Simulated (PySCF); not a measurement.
# A series of derivatives of C=C[SiH]1OCCS1

Parent skeleton `[CH2:1]=[CH:2][SiH:3]1[O:4][CH2:5][CH2:6][S:7]1`; one hydrogen on atom 1 is replaced by X. Hydrogens on one atom are averaged.

PySCF 2.14.0 with density-fitted response routines calculation with coordinates at the GFN2-xTB level and PBE0/pcSseg-1 with gauge-including orbitals; one computed conformer, one averaged value for each set of equivalent atoms, no relativistic terms, no solvent.

Scale: 13C and 29Si and 1H against TMS; H2O for 17O; CS2 for 33S (reference shieldings calculated alike).

(1) Order these by the shift of Si3, most shielded first.
A. X = C2H5
B. X = CH2OH
C. X = SCH3
D. X = CH2SiH3

(2) Order these by the shift of H(C2), most shielded first.
A. X = COCH3
B. X = CH2SiH3
C. X = CH2OH
D. X = isopropenyl

Answers

(1) A (6.2 ppm), C (8.3 ppm), D (10.2 ppm), B (12.4 ppm).

(2) D (5.69 ppm), B (5.98 ppm), C (6.21 ppm), A (7.22 ppm).

Experimental scales use liquid or dissolved standards, which lie at an offset from isolated H2O (liquid H2O: subtract about 36 ppm).

Timing: 6 timed runs behind this (PBE0/pcSseg-1 NMR shielding; inputs of 19 to 22 atoms) took 95 s to 2.2 min of wall time each (median 1.9 min), on one thread of Arm Neoverse N1. The hosts were shared with other jobs, which can slow a run.
